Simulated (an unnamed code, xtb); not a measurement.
## Two structures of CH3AlInN

Structure X is a singlet given by its coordinates and structure Y is a singlet given by its coordinates. Both are isolated molecules in the gas phase, relaxed with B3LYP-D3(BJ)/def2-SVP.

X (Å):

| atom | x (Å) | y (Å) | z (Å) |
| --- | --- | --- | --- |
| C | 0.9215 | 0.2014 | 0.1147 |
| Al | 1.0894 | 2.1350 | 0.3132 |
| In | 0.1682 | 0.7858 | -3.1737 |
| N | 0.6756 | 0.7076 | -1.0389 |
| H | -0.1760 | 2.9653 | 0.7931 |
| H | 0.8981 | -0.8928 | 0.3002 |
| H | 2.5223 | 2.7976 | 0.1441 |

Close contacts (Å): C1–Al2 1.95, C1–N4 1.28, Al2–N4 2.01, In3–N4 2.20, C1–H6 1.11, Al2–H5 1.59, Al2–H7 1.59.

Y (Å):

```
atom    x (Å)    y (Å)    z (Å)
   C  -1.2403  -1.0105   1.8281
  Al  -0.2309   0.3971  -0.6973
  In  -0.5378  -2.4985  -1.0996
   N  -0.8564  -0.3572   0.9235
   H   0.9963  -0.6916  -0.9914
   H  -1.3156  -0.3451  -1.7222
   H   0.0238   1.9494  -0.7672
```

Close contacts (Å): C1–N4 1.18, Al2–In3 2.94, Al2–N4 1.89, Al2–H5 1.67, Al2–H6 1.67, Al2–H7 1.57, In3–H5 2.37, In3–H6 2.37.

Problem. Estimate E(Y) − E(X) at the level CCSD(T)/def2-SVP + ΔMP2/def2-TZVPP.

Solution. Calculated at CCSD(T)/def2-SVP + ΔMP2/def2-TZVPP: E(Y) − E(X) = −85.4 kJ/mol, so structure Y lies lower.

How the difference moves with the method:

```
                             level               geometry  E(Y) − E(X) (kJ/mol)  departure from the last row (kJ/mol)  job, with rough time for the two
             B3LYP-D3(BJ)/def2-SVP  B3LYP-D3(BJ)/def2-SVP                   −74.9                                 +10.5               optimisation, 5 min
                       HF/def2-SVP  B3LYP-D3(BJ)/def2-SVP                  −103.1                                 −17.8           part of the CCSD(T) run
                      MP2/def2-SVP  B3LYP-D3(BJ)/def2-SVP                   −72.6                                 +12.8           part of the CCSD(T) run
                  CCSD(T)/def2-SVP  B3LYP-D3(BJ)/def2-SVP                   −78.9                                  +6.5                      single point
CCSD(T)/def2-SVP + ΔMP2/def2-TZVPP  B3LYP-D3(BJ)/def2-SVP                   −85.4                                                      single point, 94 s
```

The levels shown agree on the order. The largest departure from CCSD(T)/def2-SVP + ΔMP2/def2-TZVPP is that of HF/def2-SVP, 17.8 kJ/mol. Levels run at GFN2-xTB geometries aren't shown. The last row adds to CCSD(T) the change of the MP2 difference between the two basis sets, here −6.5 kJ/mol.

With harmonic frequencies from B3LYP-D3(BJ)/def2-SVP (ideal gas, rigid rotor, one conformer each, 298.15 K, 1 atm): on the last row, ΔE + ΔZPE = −94.6 kJ/mol. A mode under 50 cm⁻¹ makes harmonic enthalpies and free energies unreliable, so none is given.

The correlated steps freeze 11 core orbitals; the filled d shell of In is correlated, in a basis made for valence electrons. Atoms past krypton carry core potentials in the def2 sets and no spin–orbit term is included. Run with the unnamed code; the last row on 1 thread of Intel(R) Xeon(R) Processor @ 2.50GHz (Skylake/Cascade Lake) on a shared host.
